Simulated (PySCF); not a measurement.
The dipole of `CC(C)(C)C(=O)F` (pivaloyl fluoride) from its density and from atomic charges.

Coordinates (GFN2-xTB, Å) and charges (e) from the PBE0/pcSseg-1 density (PySCF):

```json
{"atom": "C1", "x": "0.134", "y": "1.302", "z": "-0.805", "Mulliken": "-0.1314", "IAO": "-0.4162", "Hirshfeld": "-0.1191", "ESP-fitted": "-0.5878"}
{"atom": "C2", "x": "-0.057", "y": "0.040", "z": "0.035", "Mulliken": "-0.7076", "IAO": "-0.0045", "Hirshfeld": "+0.0187", "ESP-fitted": "+0.4656"}
{"atom": "C3", "x": "-0.438", "y": "-1.152", "z": "-0.855", "Mulliken": "-0.1561", "IAO": "-0.4158", "Hirshfeld": "-0.1162", "ESP-fitted": "-0.5526"}
{"atom": "C4", "x": "1.216", "y": "-0.282", "z": "0.829", "Mulliken": "-0.1559", "IAO": "-0.4159", "Hirshfeld": "-0.1164", "ESP-fitted": "-0.5682"}
{"atom": "C5", "x": "-1.177", "y": "0.273", "z": "1.012", "Mulliken": "+0.6653", "IAO": "+0.6084", "Hirshfeld": "+0.2459", "ESP-fitted": "+0.6394"}
{"atom": "O6", "x": "-1.858", "y": "1.221", "z": "1.178", "Mulliken": "-0.3336", "IAO": "-0.3818", "Hirshfeld": "-0.2180", "ESP-fitted": "-0.4623"}
{"atom": "F7", "x": "-1.386", "y": "-0.828", "z": "1.800", "Mulliken": "-0.2858", "IAO": "-0.3013", "Hirshfeld": "-0.0903", "ESP-fitted": "-0.2711"}
{"atom": "H8", "x": "0.389", "y": "2.147", "z": "-0.171", "Mulliken": "+0.1229", "IAO": "+0.1496", "Hirshfeld": "+0.0427", "ESP-fitted": "+0.1452"}
{"atom": "H9", "x": "0.933", "y": "1.151", "z": "-1.525", "Mulliken": "+0.1148", "IAO": "+0.1414", "Hirshfeld": "+0.0447", "ESP-fitted": "+0.1613"}
{"atom": "H10", "x": "-0.780", "y": "1.545", "z": "-1.341", "Mulliken": "+0.1234", "IAO": "+0.1500", "Hirshfeld": "+0.0426", "ESP-fitted": "+0.1449"}
{"atom": "H11", "x": "0.368", "y": "-1.351", "z": "-1.557", "Mulliken": "+0.1205", "IAO": "+0.1456", "Hirshfeld": "+0.0478", "ESP-fitted": "+0.1543"}
{"atom": "H12", "x": "-1.343", "y": "-0.936", "z": "-1.418", "Mulliken": "+0.1216", "IAO": "+0.1452", "Hirshfeld": "+0.0448", "ESP-fitted": "+0.1401"}
{"atom": "H13", "x": "-0.606", "y": "-2.043", "z": "-0.255", "Mulliken": "+0.1301", "IAO": "+0.1523", "Hirshfeld": "+0.0403", "ESP-fitted": "+0.1427"}
{"atom": "H14", "x": "1.477", "y": "0.547", "z": "1.484", "Mulliken": "+0.1214", "IAO": "+0.1451", "Hirshfeld": "+0.0446", "ESP-fitted": "+0.1439"}
{"atom": "H15", "x": "1.079", "y": "-1.174", "z": "1.435", "Mulliken": "+0.1300", "IAO": "+0.1522", "Hirshfeld": "+0.0402", "ESP-fitted": "+0.1464"}
{"atom": "H16", "x": "2.042", "y": "-0.452", "z": "0.142", "Mulliken": "+0.1204", "IAO": "+0.1456", "Hirshfeld": "+0.0478", "ESP-fitted": "+0.1583"}
```

Task: Compute μ = Σ q r for each scheme (1 e·Å = 4.803 D) and compare with the dipole of the full density.

Result: The full density gives (2.36, -0.90, -1.85) D, 3.13 D in size; dipole vectors point from the negative to the positive end.

```
    scheme    μx     μy     μz  size (D)  share of the full size (%)  angle to the full dipole (°)
  Mulliken  2.69  -0.29  -2.50      3.68                         118                            13
       IAO  2.63  -0.43  -2.36      3.56                         113                            10
 Hirshfeld  1.43  -0.66  -1.06      1.90                          61                             4
ESP-fitted  2.39  -0.92  -1.87      3.17                         101                             0
```

Task: Which set comes closest?

Result: Length of the difference vector: ESP-fitted 0.04 D, IAO 0.74 D, Mulliken 0.95 D, Hirshfeld 1.24 D. Closest: ESP-fitted. The schemes that divide the density aren't constrained to reproduce the dipole.

Task: What is left for the Hirshfeld atoms' own dipoles?

Result: The shares of the density sum to the whole, so what Σ q r misses lies in dipoles about the nuclei. The atomic dipoles sum to (2.36, -0.90, -1.85) − (1.43, -0.66, -1.06) = (0.93, -0.24, -0.79) D, 1.24 D in size.

Task: With the origin at the mean of the coordinates, (0.000, 0.001, -0.001) Å, which are the largest single terms, by size, of the ESP-fitted dipole along the direction of the full one?

Result: O6 +5.43, C5 -4.80, F7 +2.43, C4 -1.39, C3 -1.34 D; all 16 atoms together +3.17 D. The single terms depend on the origin, their sum doesn't.

Task: Give the size of the full dipole in other units.

Result: 3.13 D = 1.233 au = 0.652 e·Å = 10.45 × 10⁻³⁰ C·m.

Isolated species at its GFN2-xTB geometry, gas phase.

Shape of the structure used: `[CH3:1][C:2]([CH3:3])([CH3:4])[C:5](=[O:6])[F:7]`: C1–C2–C5–O6 0°.

Cost: the PBE0/pcSseg-1 NMR shielding run behind this (16 atoms in its input) took 23 s (wall time) on one thread (processor not recorded).
